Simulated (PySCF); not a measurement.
Geometry (Å), X unknown:
```tsv
atom	x	y	z
X1	2.02	-0.77	0.28
P2	0.21	0.18	-0.83
X3	-0.14	1.94	0.65
X4	-1.42	-1.24	0.03
H5	1.75	-0.97	1.78
H6	2.32	-2.13	-0.37
H7	3.23	0.17	0.10
H8	-0.18	1.47	2.12
H9	1.00	2.95	0.46
H10	-1.49	2.60	0.29
H11	-2.80	-0.66	-0.34
H12	-1.32	-1.40	1.56
H13	-1.25	-2.62	-0.64
```

Total charge 0, multiplicity 1, PBE0-D3(BJ)/def2-SVP geometry.

GIAO shieldings of the other atoms, PBE, x2c-TZVPall-2c with free s on X and pcSseg-1 elsewhere, two-component X2C with screened spin–orbit coupling, gas phase (PySCF).

```csv
atoms,spin-free (ppm),with spin–orbit (ppm)
H5/H6/H7/H8/H9/H10/H11/H12/H13,26.62,26.70
```

The difference holds spin–orbit coupling.

Problem. What is X, and roughly what is its own shielding with spin–orbit coupling?

Solution. X is germanium (Ge); σ = 1686 ppm at X1. The compound is (GeH3)3P ([GeH3][P]([GeH3])[GeH3], Ge$_{3}$H$_{9}$P).

Run times: of two timed runs behind this (inputs of 13 atoms), the shorter took 57 s of wall time and the longer 2.3 min, on one thread of Intel Xeon Platinum 8259CL. The hosts were shared, so the times are rough.
